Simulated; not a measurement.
Calculated with an electronic-structure code (gas phase, PBE0-D4/def2-TZVP geometries, no zero-point term in ΔE). CCSD(T)/CBS adds triple-zeta CCSD(T) − MP2 to the extrapolated MP2 energy (def2 sets, frozen cores). DFT in def2-TZVPP. B3LYP here is the variant with VWN-RPA as its local correlation; programs differ in this. Each species was taken in one conformer, which may not be the lowest.

Reaction (formal exchange of groups at the Si–B bond): `BB(C)[SiH2]F` + `ClC1CO1` → `F[SiH2]C1CO1` + `BB(C)Cl`

`BB(C)[SiH2]F`:

```xyz
12

B     1.645    0.249   -0.842
B     0.340    0.132    0.106
C     0.121    0.320    1.644
Si   -1.320   -0.432   -0.912
F    -1.072   -0.777   -2.464
H     2.355   -0.691   -1.071
H     1.884    1.251   -1.460
H     0.780    1.061    2.100
H    -0.908    0.503    1.962
H     0.410   -0.650    2.079
H    -1.920   -1.642   -0.284
H    -2.316    0.676   -0.859
```

`ClC1CO1`:

Z-matrix (Å, degrees):
```
C
C 1 1.452
O 1 1.384 2 60.5
Cl 1 1.755 2 120.2 3 106.1
H 1 1.085 2 122.6 3 -104.7
H 2 1.086 1 120.0 3 102.5
H 2 1.086 1 118.3 3 -103.0
```

`F[SiH2]C1CO1`:

Cartesian coordinates in Å:
```
F 2.081 -1.049 -0.979
Si 1.115 -0.821 0.279
C -0.559 -0.252 -0.309
C -0.937 1.162 -0.192
O -1.362 0.239 0.783
H 1.015 -2.110 1.003
H 1.693 0.238 1.140
H -1.121 -0.844 -1.030
H -1.722 1.544 -0.838
H -0.204 1.893 0.142
```

`BB(C)Cl`:

Cartesian coordinates in Å:
```
B -0.105 1.195 -1.110
B 0.272 0.265 0.211
C -0.146 -1.183 0.594
Cl 1.286 1.185 1.346
H 0.611 1.234 -2.070
H -1.072 1.902 -1.131
H 0.626 -1.708 1.161
H -1.017 -1.098 1.258
H -0.456 -1.791 -0.258
```

Problem. Is it downhill or uphill in electronic energy at CCSD(T)/CBS, and by how much? (Best estimate.)

Solution. The program gave: Downhill: ΔE = -37.3 kcal/mol.

Problem. What do these levels give: ωB97X-V, B3LYP, SCS-MP2/def2-TZVPP, MP2/def2-QZVPP, HF/CBS(def2), MP2/CBS(def2)? (An estimate is asked.)

Solution. Computed: ωB97X-V -35.4, B3LYP -34.9, SCS-MP2/def2-TZVPP -39.0, MP2/def2-QZVPP -39.5, HF/CBS(def2) -40.0, MP2/CBS(def2) -39.5 kcal/mol.

Largest T1 diagnostic among the species: 0.013.

From PBE to PBE0 (25 % exact exchange), in def2-TZVPP and without D4, ΔE moves by −2.4 kcal/mol.

Wall-clock times of runs on species here (7 to 12 atoms): PBE0-D4/def2-TZVPP single point (4 runs), 1.5 to 3.7 s each; wB97X-V/def2-TZVPP single point (4 runs), 3.5 to 11 s each; MP2/def2-QZVPP single point (4 runs), 8 to 28 s each; PBE0-D4/def2-TZVP relaxation (4 runs), 11 to 60 s each; PBE0-D4/def2-TZVP vibrational analysis (2 runs), 45 s to 2.2 min each; CCSD(T)/def2-TZVPP single point (4 runs), 25 s to 3 min each. They ran on 2 to 4 threads of Arm Neoverse N1 or Arm Neoverse V1 (where recorded). Some hosts were shared, and the program was a development build.
